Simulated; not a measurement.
A nudged elastic band was laid between two geometries of C$_{2}$H$_{8}$N$_{2}$OSi (14 atoms, charge 0, multiplicity 1).

Computed with an electronic-structure code, RKS B3LYP-D4/STO-3G.

```yaml
movable_images: 5
climbing_image: yes
spring: 5.0 eV/Å²
optimiser: quadratic models (default)
start_path: IDPP
force_threshold: 0.05 eV/Å
iteration_limit: 60
end_points: relaxed
```

First end point:

```xyz
14
Properties=species:S:1:pos:R:3
N 0.006 0.266 -1.446
C 0.293 0.099 -0.166
C 1.655 0.579 0.451
O 2.350 1.407 -0.545
N -0.647 -0.516 0.685
Si -2.153 -1.130 0.015
H 0.899 0.758 -1.806
H 2.309 -0.298 0.646
H 1.488 1.106 1.418
H 1.832 2.292 -0.475
H -0.346 -0.683 1.663
H -2.938 -0.050 -0.539
H -2.857 -1.727 1.126
H -1.902 -2.131 -0.999
```

Last end point:

```xyz
14
Properties=species:S:1:pos:R:3
N 0.154 0.549 -1.768
C 0.348 0.369 -0.469
C 1.545 0.851 0.444
O 1.452 0.188 1.763
N -0.579 -0.316 0.325
Si -2.092 -0.948 -0.294
H 1.012 1.094 -2.109
H 1.442 1.941 0.635
H 2.522 0.679 -0.057
H 1.906 -0.714 1.573
H -0.203 -0.336 1.308
H -2.906 0.115 -0.841
H -2.766 -1.555 0.831
H -1.848 -1.946 -1.313
```

**Question.** Which bonds break or form, and what moves?

**Answer.** No bond is made or broken. The dihedral N1–C2–C3–O4 goes from 10 to -169°.

**Question.** Give the energies along the band, and the barrier.

**Answer.** It converged. The highest image is number 2 of 0 to 6, 0.134 eV above the first end and 0.185 eV above the last; the last end lies 0.051 eV below the first. A vibrational analysis at the climbing image gives one clearly imaginary mode, 56i cm⁻¹: a first-order saddle point. Limits of this set-up: minimal basis.

| image | path coordinate (Å) | energy (eV) | dihedral N1–C2–C3–O4 (°) |
| --- | --- | --- | --- |
| 0 | 0.00 | 0.000 | 10 |
| 1 | 1.21 | 0.089 | -16 |
| 2 | 2.42 | 0.134 | -46 |
| 3 | 3.63 | 0.115 | -75 |
| 4 | 4.84 | 0.074 | -106 |
| 5 | 6.06 | 0.016 | -138 |
| 6 | 7.27 | -0.051 | -169 |

**Question.** What is the geometry of the highest image?

**Answer.** 
```xyz
14
Properties=species:S:1:pos:R:3:forces:R:3
N -0.254 0.674 -1.252 0.01 -0.04 -0.04
C 0.219 0.286 -0.072 0.02 -0.01 0.00
C 1.554 0.754 0.612 -0.01 -0.02 0.00
O 2.705 0.760 -0.297 0.02 0.00 -0.02
N -0.578 -0.630 0.643 -0.02 0.02 0.01
Si -2.070 -1.207 -0.096 0.00 -0.01 0.00
H 0.459 1.374 -1.644 -0.02 0.04 0.03
H 1.815 0.056 1.434 0.00 0.00 0.01
H 1.377 1.760 1.069 0.00 -0.01 -0.01
H 2.346 1.325 -1.080 0.00 0.01 0.01
H -0.162 -1.041 1.501 0.00 0.02 0.00
H -2.992 -0.112 -0.294 0.00 0.00 0.00
H -2.621 -2.147 0.853 0.00 0.01 0.00
H -1.812 -1.882 -1.348 0.00 0.00 0.00
```

**Question.** What are the harmonic wavenumbers there?

**Answer.** 56i, 105, 145, 207, 238, 270, 325, 361, 520, 638, 751, 782, 840, 893, 958, 1014, 1072, 1104, 1108, 1126, 1226, 1281, 1360, 1434, 1573, 1592, 1638, 1733, 2644, 2695, 2704, 3223, 3379, 3431, 3652, 3778 cm⁻¹.

Time of the run: 2.7 min on 1 thread of Arm Neoverse V1, on a shared host, peak memory 0.12 GiB.
